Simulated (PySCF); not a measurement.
In(Cl)3(SH2) (Cl3H2InS), SMILES S.[Cl][In]([Cl])[Cl] (of its parts, which are bonded in the computed structure), neutral, multiplicity 1.

The structure is a stationary point at B3LYP-D3(BJ)/def2-SVP. The structure was generated by enumeration; whether it is a known compound was not checked. The def2 effective core potentials stand for the cores of In; spin–orbit coupling is left out.

The numbers are results of B3LYP-D3(BJ)/def2-SVP run with PySCF, not measurements.

Frequencies are harmonic and unscaled.

Computed vibrational spectrum:
```json
[
 {"mode": "1", "ν (cm⁻¹)": "59", "IR (km/mol)": "0.6", "moving atoms (share of kinetic energy)": "Cl 40 %, S 34 %, H 16 %, In 10 %"},
 {"mode": "2", "ν (cm⁻¹)": "63", "IR (km/mol)": "0.6", "moving atoms (share of kinetic energy)": "Cl 49 %, S 42 %"},
 {"mode": "3", "ν (cm⁻¹)": "87", "IR (km/mol)": "2.8", "moving atoms (share of kinetic energy)": "Cl 81 %, In 12 %"},
 {"mode": "4", "ν (cm⁻¹)": "93", "IR (km/mol)": "8.5", "moving atoms (share of kinetic energy)": "Cl 81 %, In 18 %"},
 {"mode": "5", "ν (cm⁻¹)": "107", "IR (km/mol)": "28.9", "moving atoms (share of kinetic energy)": "Cl 59 %, In 33 %"},
 {"mode": "6", "ν (cm⁻¹)": "136", "IR (km/mol)": "23.3", "moving atoms (share of kinetic energy)": "H 82 %, S 8 %"},
 {"mode": "7", "ν (cm⁻¹)": "177", "IR (km/mol)": "11.4", "moving atoms (share of kinetic energy)": "S 75 %, In 20 %"},
 {"mode": "8", "ν (cm⁻¹)": "325", "IR (km/mol)": "4.5", "moving atoms (share of kinetic energy)": "Cl 98 %"},
 {"mode": "9", "ν (cm⁻¹)": "369", "IR (km/mol)": "55.5", "moving atoms (share of kinetic energy)": "Cl 70 %, In 27 %"},
 {"mode": "10", "ν (cm⁻¹)": "379", "IR (km/mol)": "60.7", "moving atoms (share of kinetic energy)": "Cl 68 %, In 28 %"},
 {"mode": "11", "ν (cm⁻¹)": "440", "IR (km/mol)": "65.9", "moving atoms (share of kinetic energy)": "H 89 %"},
 {"mode": "12", "ν (cm⁻¹)": "472", "IR (km/mol)": "0.7", "moving atoms (share of kinetic energy)": "H 95 %"},
 {"mode": "13", "ν (cm⁻¹)": "1186", "IR (km/mol)": "0.0", "moving atoms (share of kinetic energy)": "H 97 %"},
 {"mode": "14", "ν (cm⁻¹)": "2651", "IR (km/mol)": "9.0", "moving atoms (share of kinetic energy)": "H 97 %"},
 {"mode": "15", "ν (cm⁻¹)": "2671", "IR (km/mol)": "10.9", "moving atoms (share of kinetic energy)": "H 97 %"}
]
```
